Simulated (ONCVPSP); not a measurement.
Which change was made? (Pu, ONCV)

Pu, optimised norm-conserving Vanderbilt (ONCV), made with ONCVPSP 4.0.1 (PBE, scalar-relativistic). Core [Xe] 4f14 5d10, reference 5f5 6s2 6p6 6d1 7s2. Waves: 6s+7s: rc 2.50 bohr, ncon 5, nbas 8, qcut 4.8 1/bohr, 2 projectors; 6p: rc 2.95 bohr, ncon 5, nbas 9, qcut 5 1/bohr, 1 projector; 6d: rc 3.95 bohr, ncon 5, nbas 10, qcut 3.1 1/bohr, 2 projectors, debl 2.8 Ha; 5f: rc 1.85 bohr, ncon 4, nbas 9, qcut 10.4 1/bohr, 2 projectors, debl 2.8 Ha. Local part: polynomial inside 1.35 bohr (lpopt 2, dvloc0 -1 Ha). Core correction: polynomial model core, fcfact 0.6.

Cutoffs, loose and tight: the cutoffs (Ha) at which the residual kinetic energy of the hardest occupied pseudo-wave falls to 1 and 0.1 mHa per electron. They do not see the model core or the augmentation charge, which bear on the density cutoff. Test errors are all-electron minus pseudo excitation energies from the reference, over the configurations 5f6 6s2 6p6 6d0 7s2; 5f6 6s2 6p6 6d0 7s1; 5f6 6s2 6p6 6d0 7s0; 5f6 6s2 6p6 6d0 7s1.5; variants that change the core or the reference have their own tests.

The base gives: outcome: generated; cutoff, loose: 39 Ha; cutoff, tight: 44 Ha; bound ghosts: none; GHOST(+) flags above zero: s, d; largest test error (meV): -30.

(1) After one change the result is: outcome: generated; cutoff, loose: 39 Ha; cutoff, tight: 44 Ha; bound ghosts: none; GHOST(+) flags above zero: s, d; largest test error (meV): -86. Which change was it?
A. d: qcut 2.4
B. d: qcut 1.9
C. d: qcut 3.7
D. d: qcut 2.7

## Answers

(1) A. The others give: d: qcut 1.9 → outcome: generated; cutoff, loose: 39 Ha; cutoff, tight: 44 Ha; bound ghosts: d; GHOST(+) flags above zero: s, d; largest test error (meV): -131 | d: qcut 3.7 → outcome: generated; cutoff, loose: 39 Ha; cutoff, tight: 44 Ha; bound ghosts: none; GHOST(+) flags above zero: s, d; largest test error (meV): +11 | d: qcut 2.7 → outcome: generated; cutoff, loose: 39 Ha; cutoff, tight: 44 Ha; bound ghosts: none; GHOST(+) flags above zero: s, d; largest test error (meV): -59.

Run times: 5 timed runs behind this took 6.6 to 7.5 s of wall time each (median 7.3 s), on one thread (processor not recorded).
